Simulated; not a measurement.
Charge is removed step by step from the 3s down level of No89+, starting from [Ne] 3s(up 1, down 1) 3p1. All-electron calculation, non-relativistic Kohn-Sham, r2SCAN, spin-polarised, spherical densities, point nucleus; open shells are filled with parallel spins first (spin-orbit coupling, left out, can overturn this in heavy ions); meta-GGA in the generalised Kohn-Sham scheme; relativity is left out, which matters for an element this heavy. Program: a radial shooting solver on a logarithmic mesh with Libxc functionals. At the starting occupation the eigenvalue is -12990.2 eV. Estimate the energy to remove one whole electron from this level, the eigenvalue at the end, and how far E(n) bends from a straight line.

Answer. Delta-SCF 13048.2 eV; final eigenvalue -13060.9 eV; the deviation from the straight line is -12.910 eV at 0.5 electron removed, the largest on the grid computed. Slater's transition state (half an electron removed) gives 13052.8 eV. Integrating minus the eigenvalue over the occupation (Janak's theorem) gives 13047.7 eV. The mean slope of the eigenvalue, de/dn, is 70.7 eV per electron.

Run times: 11 timed runs behind this took 0.05 s of wall time each, on one thread (processor not recorded).
